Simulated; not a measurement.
Values are calculated unless marked as measured or tabulated.
All-electron atom: No5+ in [Rn] 5f11.

Code: a radial shooting solver on a logarithmic mesh with Libxc functionals. Model: scalar-relativistic Kohn-Sham, LDA (Slater exchange, Perdew-Wang correlation), spin-unpolarised, spherical densities, point nucleus.

Energy parts (eV):
| part | energy |
|---|---|
| total | -995094.68 |
| kinetic | 1238140.87 |
| electron-nucleus | -2576203.88 |
| Hartree | 357992.52 |
| exchange-correlation | -15024.19 |

Orbitals (lengths in bohr, moments of r in powers of bohr; <r^-3> diverges for s and p1/2; r(max) is where P^2 peaks):
| orbital | occ. | eigenvalue (eV) | r(max) | <r^4> | <r^-3> |
|---|---|---|---|---|---|
| 1s | 2 | -150436.2 | 0.006602 | 1.095e-07 | - |
| 2s | 2 | -29365.93 | 0.04074 | 0.00001420 | - |
| 2p | 6 | -23319.93 | 0.03614 | 0.00001474 | 74790 |
| 3s | 2 | -7698.527 | 0.1164 | 0.0005009 | - |
| 3p | 6 | -6061.392 | 0.1222 | 0.0006596 | 18910 |
| 3d | 10 | -4879.263 | 0.1004 | 0.0005181 | 1884 |
| 4s | 2 | -2122.707 | 0.2581 | 0.009639 | - |
| 4p | 6 | -1591.285 | 0.2817 | 0.01435 | 5249 |
| 4d | 10 | -1141.094 | 0.2841 | 0.01754 | 486.1 |
| 4f | 14 | -691.4445 | 0.2419 | 0.01737 | 112.8 |
| 5s | 2 | -545.5675 | 0.5222 | 0.1521 | - |
| 5p | 6 | -373.2895 | 0.5877 | 0.2627 | 1395 |
| 5d | 10 | -216.6958 | 0.6529 | 0.4884 | 109.8 |
| 5f | 11 | -72.7880 | 0.7702 | 2.020 | 15.28 |
| 6s | 2 | -128.7136 | 1.076 | 3.167 | - |
| 6p | 6 | -85.7681 | 1.295 | 7.321 | 247.3 |

The highest occupied level is 5f at -72.788 eV. Summed over all electrons, <r^2> = 40.78 bohr^2, which gives a Langevin (diamagnetic) susceptibility term of -32.3 x 10^-6 cm^3/mol. For comparison, the ionisation energy in NIST's Atomic Spectra Database is 74 eV (theoretical). In exact Kohn-Sham theory the highest level is minus the ionisation energy, but local and semilocal functionals leave it too shallow, through self-interaction and a potential that decays too fast; potentials with the right tail come closer. The density falls to 0.001 e/bohr^3 at r = 2.98 bohr.

Beside tabulated values, note that spin-unpolarised runs miss the spin-polarisation part of the exchange energy of open shells, and scalar-relativistic runs lack spin-orbit coupling.

Cost: the calculation behind this needed 0.18 s on one thread (processor not recorded).
